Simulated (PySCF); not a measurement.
Isomers of C7H8F2Si.

All values: PBE0/pcSseg-1 (PySCF) at GFN2-xTB geometries, gas phase, one conformer each.

**Question.** Rank by dipole moment, lowest first.
A. `[CH:1]#[C:2][C@@:3]1([F:4])[SiH2:5][CH2:6][CH:7]=[C:8]1[CH2:9][F:10]` with C7–C8–C9–F10 5°, C2–C3–Si5–C6 111°, C3–Si5–C6–C7 9°, Si5–C6–C7–C8 -6°, C2–C3–C8–C7 -114°
B. `[CH:1]#[C:2][CH2:3][C:4](=[CH2:5])[SiH2:6][CH:7]=[C:8]([F:9])[F:10]` with C2–C3–C4–C5 113°, C3–C4–Si6–C7 -171°, C4–Si6–C7–C8 -115°
C. `C[C@H]1[SiH2]C=C1C#CC(F)F`
D. `[CH:1]#[C:2][CH2:3][C:4](=[CH2:5])/[CH:6]=[C:7](/[F:8])[SiH2:9][F:10]` with C2–C3–C4–C5 116°, C3–C4–C6–C7 -141°, C6–C7–Si9–F10 29°

**Answer.** D (0.81 D), B (1.58 D), A (2.31 D), C (2.65 D).

**Question.** Rank by the lowest Hirshfeld charge on any atom, lowest value first.
A. `C[C@H]1[SiH2]C=C1C#CC(F)F`
B. `[CH:1]#[C:2][C@@:3]1([F:4])[SiH2:5][CH2:6][CH:7]=[C:8]1[CH2:9][F:10]` with C7–C8–C9–F10 5°, C2–C3–Si5–C6 111°, C3–Si5–C6–C7 9°, Si5–C6–C7–C8 -6°, C2–C3–C8–C7 -114°
C. `[CH:1]#[C:2][CH2:3][C:4](=[CH2:5])/[CH:6]=[C:7](/[F:8])[SiH2:9][F:10]` with C2–C3–C4–C5 116°, C3–C4–C6–C7 -141°, C6–C7–Si9–F10 29°

**Answer.** C (-0.202 e), B (-0.158 e), A (-0.129 e).

**Question.** Rank by the highest IAO charge on any atom, lowest value first.
A. `C[C@H]1[SiH2]C=C1C#CC(F)F`
B. `[CH:1]#[C:2][CH2:3][C:4](=[CH2:5])/[CH:6]=[C:7](/[F:8])[SiH2:9][F:10]` with C2–C3–C4–C5 116°, C3–C4–C6–C7 -141°, C6–C7–Si9–F10 29°
C. `[CH:1]#[C:2][CH2:3][C:4](=[CH2:5])[SiH2:6][CH:7]=[C:8]([F:9])[F:10]` with C2–C3–C4–C5 113°, C3–C4–Si6–C7 -171°, C4–Si6–C7–C8 -115°

**Answer.** A (+0.737 e), C (+0.768 e), B (+1.079 e).

All values together:

```json
{"SMILES": "C[C@H]1[SiH2]C=C1C#CC(F)F", "μ (D)": "2.65", "HOMO (eV)": "-7.49", "LUMO (eV)": "-1.68", "lowest IAO charge (e)": "-0.416 (C)", "highest IAO charge (e)": "+0.737 (Si)", "lowest Hirshfeld charge (e)": "-0.129 (C)", "highest Hirshfeld charge (e)": "+0.349 (Si)"}
{"SMILES": "C#C[C@@]1(F)[SiH2]CC=C1CF", "μ (D)": "2.31", "HOMO (eV)": "-7.51", "LUMO (eV)": "-0.55", "lowest IAO charge (e)": "-0.548 (C)", "highest IAO charge (e)": "+0.772 (Si)", "lowest Hirshfeld charge (e)": "-0.158 (C)", "highest Hirshfeld charge (e)": "+0.359 (Si)"}
{"SMILES": "C#CCC(=C)[SiH2]C=C(F)F", "μ (D)": "1.58", "HOMO (eV)": "-7.74", "LUMO (eV)": "-0.48", "lowest IAO charge (e)": "-0.558 (C)", "highest IAO charge (e)": "+0.768 (Si)", "lowest Hirshfeld charge (e)": "-0.193 (C)", "highest Hirshfeld charge (e)": "+0.328 (Si)"}
{"SMILES": "C#CCC(=C)/C=C(/F)[SiH2]F", "μ (D)": "0.81", "HOMO (eV)": "-7.11", "LUMO (eV)": "-1.33", "lowest IAO charge (e)": "-0.538 (F)", "highest IAO charge (e)": "+1.079 (Si)", "lowest Hirshfeld charge (e)": "-0.202 (F)", "highest Hirshfeld charge (e)": "+0.428 (Si)"}
```

Conformers: `[CH:1]#[C:2][C@@:3]1([F:4])[SiH2:5][CH2:6][CH:7]=[C:8]1[CH2:9][F:10]` with C7–C8–C9–F10 5°, C2–C3–Si5–C6 111°, C3–Si5–C6–C7 9°, Si5–C6–C7–C8 -6°, C2–C3–C8–C7 -114°; `[CH:1]#[C:2][CH2:3][C:4](=[CH2:5])[SiH2:6][CH:7]=[C:8]([F:9])[F:10]` with C2–C3–C4–C5 113°, C3–C4–Si6–C7 -171°, C4–Si6–C7–C8 -115°; `[CH:1]#[C:2][CH2:3][C:4](=[CH2:5])/[CH:6]=[C:7](/[F:8])[SiH2:9][F:10]` with C2–C3–C4–C5 116°, C3–C4–C6–C7 -141°, C6–C7–Si9–F10 29°.

Cost: 4 timed runs behind this (PBE0/pcSseg-1 NMR shielding; inputs of 18 atoms) took 77 to 99 s of wall time each, on one thread of Arm Neoverse N1 or Intel Xeon at 2.7 GHz. The hosts were shared, so the times are rough.
